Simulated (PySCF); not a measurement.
Dipole response of Ra(2+) (radium, charge +2)

[Rn], closed-shell 1S. Calculation: PySCF 2.14, in aug-cc-pwCVTZ-X2C; the spin-free X2C one-electron Hamiltonian (Gaussian nucleus). Coupled (time-dependent) response in atomic units; α is the mean over directions.

| method | mean α (bohr³) | C₆ (like pair) | S(−4) |
| --- | --- | --- | --- |
| B3LYP | 13.62 | 119.9 | 22.26 |

S(−4) is the Cauchy moment in α(ω) = α(0) + S(−4) ω² + …

α(iu) at B3LYP:

```csv
u (hartree),α(iu) (bohr³)
0,13.62
0.0500,13.57
0.100,13.40
0.200,12.79
0.300,11.91
0.500,9.825
0.750,7.462
1.00,5.707
1.50,3.600
2.00,2.497
3.00,1.438
5.00,0.6687
```

A single London oscillator, α(iu) = α/(1 + u²/ω²), gives C₆ = (3/4) ω α². Matching the computed C₆ needs ω = 4 × 119.9 / (3 × 13.62²) = 0.862 hartree.

For an ion, C₆ is the dispersion term alone; charge-induced terms of lower order in 1/R come first.

Spin-orbit coupling, which splits the p, d and f shells strongly at this Z, is absent.
